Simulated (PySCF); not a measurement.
Ligand exchange on a metal centre used in film growth or etching (Zn N(CH3)2-Br). Gas-phase values, no solvent. One relaxed conformer stands for each flexible species; it need not be the lowest.

Quantity: redistribution energy (mixed species minus the weighted end members), in kcal/mol.

Case: 1 of 2 N(CH3)2 replaced by Br: [Zn(N(CH3)2)(Br)]. The other species in the difference include [Zn(N(CH3)2)2] (neutral, multiplicity 1). Geometry of [Zn(N(CH3)2)(Br)] (neutral, multiplicity 1, Å):

```xyz
11

Zn     0.1356     0.0776    -0.1277
N     -1.2527    -0.0166    -1.3032
C     -1.0438     0.1862    -2.7268
C     -2.6159     0.2508    -0.8774
H     -1.7159    -0.4733    -3.3196
H     -1.2429     1.2316    -3.0615
H     -0.0062    -0.0637    -3.0126
H     -2.9421     1.3016    -1.0618
H     -3.3321    -0.4064    -1.4190
H     -2.7391     0.0479     0.2017
Br     1.8495    -0.0061     1.3169
```

Q: What is the computed redistribution energy (mixed species minus the weighted end members) (PBE-D3(BJ)/def2-TZVP // TPSS-D3(BJ)/def2-SVP (PySCF))?

A: -0.15 kcal/mol.
